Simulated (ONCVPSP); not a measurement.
## silicon (Si) ONCV: all-electron and pseudo phase curves

| Property | Result |
| --- | --- |
| Element | Si (Z = 14) |
| Generator | ONCVPSP 4.0.1 |
| Type | optimised norm-conserving Vanderbilt (ONCV) |
| Functional | PBE |
| Relativity | scalar-relativistic |
| Frozen core | [Ne] |
| Valence charge | 4 |
| Reference configuration | 3s2 3p2 |
| Partial waves | 3s: rc 1.50 bohr, ncon 4, nbas 9, qcut 3.9 1/bohr, local; 3p: rc 1.50 bohr, ncon 4, nbas 8, qcut 5.1 1/bohr, 2 projectors, debl 3.2 Ha; d scattering state at 0.17 Ha: rc 1.50 bohr, ncon 3, nbas 7, qcut 7.1 1/bohr, 3 projectors, debl 2.3 Ha |
| Local potential | the s channel |
| Core correction | Teter function fitted to the true core (icmod 2), fcfact 0.75 |

The phase is arctan(r·R′/R) of the radial function R(r), unwrapped; energies in Ha, scanned from -2 to 5 Ha. A pole is an energy at which the radial function vanishes at the test radius. The pseudo phase is shifted by a multiple of π to meet the all-electron one at the reference energy, and phase errors are pseudo minus all-electron; the curves can meet again beyond the range given. Levels narrower than the energy grid can be missing from the lists of poles.

Q: For each channel, where are the poles, and over which energies does the pseudopotential scatter like the atom?

A:

```tsv
channel	radius (bohr)	reference energy (Ha)	poles, all-electron	poles, pseudo	unbroken range about the reference energy with phases within 0.05 rad	phase error 1 Ha above the reference energy (rad)
s	1.52	-0.40	3.47	2.81	below 2.7	-0.014
p	1.52	-0.15	3.79	3.77	the whole range	-0.004
d	1.52	0.17	3.33	3.33	the whole range	-0.000
```

Phases in the s channel:

```tsv
E (Ha)	all-electron	pseudo
-1.98	0.922	0.899
-1.62	0.776	0.756
-1.26	0.553	0.538
-0.90	0.216	0.209
-0.54	-0.218	-0.219
-0.18	-0.624	-0.625
0.18	-0.913	-0.920
0.54	-1.101	-1.114
0.90	-1.227	-1.245
1.26	-1.315	-1.338
1.62	-1.381	-1.409
1.98	-1.432	-1.466
2.34	-1.473	-1.514
2.70	-1.508	-1.558
3.06	-1.539	-1.601
3.42	-1.567	-1.645
3.78	-1.593	-1.695
4.14	-1.619	-1.757
4.50	-1.645	-1.843
4.86	-1.672	-1.982
```

Time and hardware: the ONCVPSP run behind this took 3.6 s on one thread (processor not recorded).
